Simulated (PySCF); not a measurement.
C2H7S (SMILES C[SH+]C), charge +1, singlet, at a GFN2-xTB geometry; HF/6-31+G*, IEF-PCM(water) (PySCF).

Here is a job for PySCF.
```python
from pyscf import gto, scf, solvent

mol = gto.Mole()
mol.atom = '''
    C    -0.111108    1.397305   -0.531381
    S     0.196914    0.005355    0.591444
    C    -0.097791   -1.406082   -0.510433
    H    -0.148369    2.308880    0.059884
    H     0.726142    1.460994   -1.222298
    H    -1.040149    1.263287   -1.076688
    H    -0.126433   -2.309032    0.094392
    H    -1.028025   -1.289060   -1.057615
    H     0.740075   -1.472133   -1.200380
    H    -1.020473    0.004049    1.190494
'''
mol.basis = '6-31+g*'
mol.charge = 1
mol.spin = 0
mol.verbose = 4
mol.build()

mf = scf.RHF(mol)
mf = mf.PCM()
mf.with_solvent.method = 'IEF-PCM'
mf.with_solvent.eps = 78.3553
mf.kernel()
mf.analyze()
```

Output, abridged:

```
PySCF version 2.14.0

[INPUT] verbose = 4
[INPUT] num. atoms = 10
[INPUT] num. electrons = 34
[INPUT] charge = 1
[INPUT] spin (= nelec alpha-beta = 2S) = 0
[INPUT] symmetry False subgroup None
[INPUT] Mole.unit = angstrom
[INPUT] Symbol           X                Y                Z      unit          X                Y                Z       unit  Magmom
[...]
nuclear repulsion = 120.589835161592
number of shells = 40
number of NR pGTOs = 145
number of NR cGTOs = 72
basis = 6-31+g*
ecp = {}

******** <class 'pyscf.solvent._attach_solvent.PCMRHF'> ********
method = PCMRHF
initial guess = minao
damping factor = 0
level_shift factor = 0
DIIS = <class 'pyscf.scf.diis.CDIIS'>
diis_start_cycle = 1
diis_space = 8
diis_damp = 0
SCF conv_tol = 1e-09
SCF conv_tol_grad = None
SCF max_cycles = 50
direct_scf = True
direct_scf_tol = 1e-13
******** <class 'pyscf.solvent.pcm.PCM'> (In testing) ********

WARN: PCM is an experimental feature. It is still in testing.
Features and APIs may be changed in the future.

lebedev_order = 29 (302 grids per sphere)
eps = 78.3553
frozen = False
Set gradient conv threshold to 3.16228e-05
Initial guess from minao.
PCM E_diel = -0.00035944135929496
Solvent Energy = -0.00035944135929496
init E= -477.604780746201
[...]
PCM E_diel = -0.107307205429127
Solvent Energy = -0.107307205429127
cycle= 1 E= -477.088006926019  delta_E= 0.517  |g|= 0.415  |ddm|= 2.43
[...]
PCM E_diel = -0.101214656774522
Solvent Energy = -0.101214656774522
cycle= 2 E= -477.148062834469  delta_E= -0.0601  |g|= 0.148  |ddm|= 0.693
[...]
PCM E_diel = -0.101873989717968
Solvent Energy = -0.101873989717968
cycle= 3 E= -477.15399474708  delta_E= -0.00593  |g|= 0.0327  |ddm|= 0.185
[...]
PCM E_diel = -0.101654866324285
Solvent Energy = -0.101654866324285
cycle= 4 E= -477.154523311946  delta_E= -0.000529  |g|= 0.00675  |ddm|= 0.0789
[...]
PCM E_diel = -0.101615804037959
Solvent Energy = -0.101615804037959
cycle= 5 E= -477.154542441397  delta_E= -1.91e-05  |g|= 0.00172  |ddm|= 0.016
[...]
PCM E_diel = -0.101612573385064
Solvent Energy = -0.101612573385064
cycle= 6 E= -477.154544323663  delta_E= -1.88e-06  |g|= 0.000349  |ddm|= 0.00493
[...]
PCM E_diel = -0.101610780047377
Solvent Energy = -0.101610780047377
cycle= 7 E= -477.154544413286  delta_E= -8.96e-08  |g|= 7.37e-05  |ddm|= 0.00134
[...]
PCM E_diel = -0.101610098487678
Solvent Energy = -0.101610098487678
cycle= 8 E= -477.154544418027  delta_E= -4.74e-09  |g|= 1.41e-05  |ddm|= 0.000353
[...]
PCM E_diel = -0.101609899207007
Solvent Energy = -0.101609899207007
cycle= 9 E= -477.15454441821  delta_E= -1.84e-10  |g|= 3.65e-06  |ddm|= 5.78e-05
[...]
PCM E_diel = -0.101609879139744
Solvent Energy = -0.101609879139744
Extra cycle  E= -477.15454441822  delta_E= -9.32e-12  |g|= 1.7e-06  |ddm|= 1.24e-05
converged SCF energy = -477.15454441822
**** SCF Summaries ****
Total Energy =                        -477.154544418219530
Nuclear Repulsion Energy =             120.589835161592219
One-electron Energy =                 -886.410322990596114
Two-electron Energy =                  288.767553289924138
Two-electron Coulomb Energy =          326.409984255259815
DFT Exchange-Correlation Energy =      -37.642430965335677
HOMO-LUMO gap [eV] =                    15.374515104911122
**** MO energy ****
[...]
 ** Mulliken pop on meta-lowdin orthogonal AOs  **
 ** Mulliken pop  **
 ** Mulliken atomic charges  **
charge of    0C =     -0.33182
charge of    1S =      0.62483
charge of    2C =     -0.33181
charge of    3H =      0.15119
charge of    4H =      0.14866
charge of    5H =      0.14527
charge of    6H =      0.15120
charge of    7H =      0.14527
charge of    8H =      0.14866
charge of    9H =      0.14855

WARN: System has nonzero charge 1; the dipole moment is origin-dependent.
Location of origin: [0. 0. 0.]

Dipole moment(X, Y, Z, Debye): -1.34061, -0.00595,  0.06956
```
